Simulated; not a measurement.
The numbers below are computed, except where a source is named.
Rf4+, configuration [Hg] 5f14 6p5 7p1 (not the ground configuration). Level of theory: Dirac Kohn-Sham, RPBE, spin-unpolarised, spherical densities, point nucleus; open shells are shared between the two j in proportion to 2j + 1 (a radial shooting solver on a logarithmic mesh with Libxc functionals).

Spin-orbit splittings of the eigenvalues, e(l+1/2) - e(l-1/2), with zeta = 2 splitting/(2l+1) and mean radii in bohr:

shell  occ.  splitting (eV)  zeta (eV)  <r> j=l-1/2  <r> j=l+1/2
2p        6            7210       4807      0.03659      0.04864
3p        6            1714       1143       0.1129       0.1344
3d       10           317.4      126.9       0.1151       0.1211
4p        6           473.5      315.7       0.2574       0.2977
4d       10           81.65      32.66       0.2904       0.3016
4f       14           23.20      6.628       0.2826       0.2879
5p        6           126.7      84.47       0.5391       0.6225
5d       10           18.44      7.375       0.6733       0.7007
5f       14           3.051     0.8718       0.9101       0.9349
6p        5           21.99      14.66        1.234        1.465
6d        0           1.891     0.7564        1.908        1.993
6f        0          0.1381    0.03945        3.603        3.644
7p        1           4.119      2.746        2.868        3.268

Cost: the run behind this took 0.3 s on one thread (processor not recorded).
